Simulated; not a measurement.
Abridged output of a molecular run:

```
Functional definition: HF
1081 factors; integrals over basis functions are off by at most 1.4e-3 eV
mean field evaluation 1: about -9888.2334 eV, gradient 3.0e1 eV
mean field evaluation 2: about -9888.2425 eV, gradient 3.0e1 eV
mean field evaluation 4: about -9890.6077 eV, gradient 3.9e0 eV
mean field evaluation 8: about -9890.6562 eV, gradient 8.6e-4 eV
mean field -9890.65623392 eV, -363.4749124692 hartree, gradient 2.5e-6 eV, S^2 0.000000; 0 other end points of the search recorded, 0 dependent functions left out
7 core orbitals not correlated: weight in the atoms' cores, before any rotation towards them, 1.000 or more for the frozen orbitals, at most 0.000 for the correlated occupied ones
reference -9890.65623392 eV, -363.4749124692 hartree; 17, 17 occupied and 74, 74 virtual orbitals, 1081 factors
second order -15.74890209 eV of doubles, -0.00000000 eV of singles
cycle   1  -16.34595385 eV  change   -6.0e-1 eV  update   1.1e-1
cycle   2  -16.85851688 eV  change   -5.1e-1 eV  update   3.4e-2
cycle   3  -16.97928835 eV  change   -1.2e-1 eV  update   1.8e-2
cycle   4  -16.96975689 eV  change    9.5e-3 eV  update   4.8e-3
cycle   5  -16.96998772 eV  change   -2.3e-4 eV  update   1.8e-3
cycle   6  -16.96989403 eV  change    9.4e-5 eV  update   5.0e-4
cycle   7  -16.96961429 eV  change    2.8e-4 eV  update   2.0e-4
cycle   8  -16.96959832 eV  change    1.6e-5 eV  update   6.5e-5
cycle   9  -16.96961504 eV  change   -1.7e-5 eV  update   2.6e-5
perturbative correction -0.55710309 eV, -0.0204731608 hartree
Total energy: -9908.18295205 eV, -364.1190074802 hartree
```

Its atoms:

```xyz
10

N     0.632   -0.875    1.354
C    -0.440   -0.892    0.563
N    -0.613   -0.064   -0.401
Sn    0.857    1.599   -0.981
H     1.352   -0.181    1.187
H     0.739   -1.540    2.095
H    -1.174   -1.666    0.792
H    -1.473   -0.197   -0.913
H     0.641    1.109   -2.666
H    -0.520    2.707   -1.030
```

(1) Which basis set was used?
A. cc-pV(Q+d)Z
B. cc-pV(T+d)Z
C. def2-TZVPPD
D. def2-SVP

(2) Write the keys of the input that set method, charge and spin (a neutral closed shell needs none for the last two).

Results:

(1) D. It gives 98 functions.

(2) 
```yaml
correlation: {method: ccsd_t}
```

Wall-clock times of runs on this molecule (10 atoms): CCSD(T)/def2-SVP single point, 6 s; CCSD(T)/def2-TZVPP single point, 2.4 min. They ran on 4 threads (processor not recorded). The program was a development build.
